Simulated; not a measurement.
`[NH2][Y]([F])[F]`. Charge 0, multiplicity 1. Y: def2 effective core potential.

Cartesian coordinates in Å:
```
N 0.6240 0.9364 -0.3470
Y -0.5071 -0.7595 0.2804
F -0.0101 -2.5531 -0.4689
F -2.0008 -0.4643 1.5869
H 0.4915 1.8979 -0.0555
H 1.4024 0.9426 -0.9958
```

Task: What are the harmonic wavenumbers in cm⁻¹ at PBE0-D4/def2-TZVP (finite differences of forces, unscaled)? (Estimate.)

Result: The calculation gave: 50, 126, 137, 361, 437, 555, 560, 584, 589, 1558, 3535, 3618.

Task: Is this a minimum?

Result: Yes, all 12 modes are real.

Task: Give the ideal-gas thermochemistry at 298.15 K and 1 bar (rigid rotor, harmonic oscillator; point group C2v, symmetry number 2).

Result: Zero-point energy 72.4 kJ/mol; H(298) − E = 91.6 kJ/mol; entropy 336.9 J/(mol·K), of which translation 170.7, rotation 105.0, vibration 61.2; G(298) − E = -8.9 kJ/mol. Modes under 100 cm⁻¹ are hindered rotations or soft bends, so the harmonic entropy is rough.

Wall-clock times of runs on this molecule (6 atoms): PBE0-D4/def2-TZVP relaxation, 8.5 s; PBE0-D4/def2-TZVP vibrational analysis, 36 s. They ran on 4 threads of Arm Neoverse V1. The hosts were shared with other jobs. The program was a development build.
